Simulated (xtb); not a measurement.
C2H5Si, charge +1, singlet, at a GFN2-xTB geometry (a state made from the parent by changing its charge).

Here is a job for xtb.
```
$ xtb mol.xyz --gfn 1 --chrg 1 --json

# file mol.xyz
8

C      1.81682195    -0.10454548     0.18698269
Si     0.09157273    -0.00740598     0.00564795
C     -1.75334357     0.10492097    -0.17445794
H      2.28077069    -0.81557719     0.85973539
H      2.48707962     0.52866294    -0.38161051
H     -2.06899649     1.14429443    -0.33153157
H     -2.10498145    -0.49009214    -1.02813856
H     -2.25676100    -0.26585735     0.72732560
```

### Question
What does this run give for the partial charges in atom order, HOMO-LUMO gap, total energy?

### Answer

```json
{
 "partial_charges_in_atom_order": "C1 -0.17, Si2 0.62, C3 -0.08, H4 0.13, H5 0.13, H6 0.12, H7 0.12, H8 0.12",
 "HOMO-LUMO gap": "1.98 eV",
 "total_energy": "-8.199911 Ha"
}
```
